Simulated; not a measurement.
Q: Species: neutral californium. Configuration: [Rn] 5f10 7s2. Calculated with a radial shooting solver on a logarithmic mesh with Libxc functionals: scalar-relativistic Kohn-Sham, PBE, spin-polarised, spherical densities, finite nucleus; open shells are filled with parallel spins first (spin-orbit coupling, left out, can overturn this in heavy ions); Fermi nuclear charge, rms radius 5.84 fm (estimated from 0.836 A^(1/3) + 0.57 fm); hard spherical wall at 2 bohr. Some entries of the table are withheld. Estimate them.

orbital  occ.  eigenvalue (eV)  r(max) (bohr)
1s down     1        -135390.5       0.007212
1s up       1        -135390.5       0.007212
2s up       1        -25874.84        0.04370
2s down     1        -25874.82        0.04370
2p up       3        -20975.07        0.03806
2p down     3        -20975.05        0.03806
3s up       1        -6596.544         0.1242
3s down     1        -6596.003         0.1242
3p up       3        -5256.041         0.1286
3p down     3        -5255.467         0.1286
3d up       5        -4201.897         0.1055
3d down     5        -4201.446         0.1055
4s up       1        -1676.901         0.2758
4s down     1        -1676.554         0.2759
4p up       3        -1240.488         0.2980
4p down     3        -1240.205         0.2980
4d up       5        -839.4829         0.3006
4d down     5        -839.1685         0.3006
4f up       7        -428.4432         0.2581
4f down     7        -427.9313         0.2582
5s up       1        -321.8039         0.5658
5s down     1        -320.1697         0.5653
5p up       3        -185.4421         0.6341
5p down     3        -183.3322         0.6332
5d up       5         -53.6465         0.7155
5d down     5         -51.1897         0.7141
6s up       1          10.5741          1.191
6s down     1          12.7895          1.193
6p up       3          54.5460          1.324
6p down     3          56.4642          1.326
5f up       7          66.5003         0.9120
5f down     3          69.0251         0.9117
6d up       0         112.4631          1.435
6d down     0         114.1204          1.437
6f up       0         192.5484          1.533
6f down     0         194.1619          1.534
7s up       1         200.9024            (1)
7s down     1         202.5993            (2)
7p up       0              (3)          1.645
7p down     0              (4)          1.646

A: 
(1) 7s up r(max) (bohr): 1.607
(2) 7s down r(max) (bohr): 1.608
(3) 7p up eigenvalue (eV): 260.6375
(4) 7p down eigenvalue (eV): 262.3659

Timing: the calculation behind this needed 0.32 s (wall time) on one thread (processor not recorded).
